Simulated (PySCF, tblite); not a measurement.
Isomers of C5H15NSi2. Method: GFN2-xTB as coded in tblite; computed harmonic values from a numerical Hessian at the method's own geometry, unscaled. Errors from tens to a few hundred cm⁻¹ against measured bands are possible. Modes of hydrogen on silicon can be 10 to 20 % off. One conformer each.

Electronic energies: PBE0-D3(BJ)/def2-SVP at its own geometries (PySCF, gas phase).

```json
{"SMILES": "C/C=C\\C[SiH2][SiH2]NC", "electronic energy, lowest = 0 (kcal/mol)": "27.2"}
{"SMILES": "C[SiH2]/C=C/[SiH2]N(C)C", "electronic energy, lowest = 0 (kcal/mol)": "29.0"}
{"SMILES": "CC/C=C/[SiH2]N[SiH2]C", "electronic energy, lowest = 0 (kcal/mol)": "0.0"}
```

Task: How do GFN2-xTB zero-point energies change the relative energies?

Result: 
```csv
SMILES,ZPE (kcal/mol),of it from modes above 1550 cm⁻¹,electronic (kcal/mol),"with ZPE, lowest = 0 (kcal/mol)",lowest mode (cm⁻¹),rings
CC/C=C/[SiH2]N[SiH2]C,114.1,63.2,0.0,0.0,15i,0
C/C=C\C[SiH2][SiH2]NC,114.9,62.5,27.2,28.0,29,0
C[SiH2]/C=C/[SiH2]N(C)C,113.9,61.8,29.0,28.8,15,0
```

The zero-point energies span 1.0 kcal/mol, from `C[SiH2]/C=C/[SiH2]N(C)C` to `C/C=C\C[SiH2][SiH2]NC`. Slightly imaginary modes are left out of the zero-point energy: `CC/C=C/[SiH2]N[SiH2]C` 14.7i cm⁻¹. The order is unchanged.

Task: And how do the electronic energies of GFN2-xTB itself compare?

Result: `CC/C=C/[SiH2]N[SiH2]C` 0.0; `C/C=C\C[SiH2][SiH2]NC` 22.5; `C[SiH2]/C=C/[SiH2]N(C)C` 24.6 kcal/mol, lowest = 0. Against the energies above, taken from the same isomer `CC/C=C/[SiH2]N[SiH2]C`, the largest difference is 4.7 kcal/mol. The two levels were optimised apart and needn't hold the same conformer.

Wall time of the runs with 23 atoms in the input: PBE0-D3(BJ)/def2-SVP geometry optimisation in PySCF (3 runs), 3.5 to 19 min each. They ran on one thread of Arm Neoverse N1 or Arm Neoverse V1. The hosts were shared, so the times are rough.
